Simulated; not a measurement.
The numbers below are computed, except where a source is named.
Q: The curium ion Cm18+, configuration [Xe] 4f14 5d10. Level of theory: scalar-relativistic Kohn-Sham, exchange-only LDA, spin-polarised, spherical densities, point nucleus (a radial shooting solver on a logarithmic mesh with Libxc functionals). Some entries of the table are withheld. Estimate them.

orbital  occ.  eigenvalue (eV)  <1/r> (bohr^-1)  <r^2> (bohr^2)
1s          2        -129246.9            133.3       0.0002311
2s          2        -24858.79            31.40        0.003434
2p          6        -20375.52            25.51             (1)
3s          2        -6629.697            11.52             (2)
3p          6        -5399.019            9.877         0.02405
3d         10        -4406.132            9.117         0.02010
4s          2        -1991.517            5.047          0.1005
4p          6        -1589.781            4.383          0.1187
4d         10        -1212.122            3.962          0.1284
4f         14        -821.2858            3.630          0.1233
5s          2        -714.3218            2.350          0.4062
5p          6        -583.0127            2.037             (3)
5d         10        -449.9277            1.765          0.6396

A: 
(1) 2p <r^2> (bohr^2): 0.003150
(2) 3s <r^2> (bohr^2): 0.02202
(3) 5p <r^2> (bohr^2): 0.5067

The calculation behind this took 0.39 s (wall time) on one thread (processor not recorded).
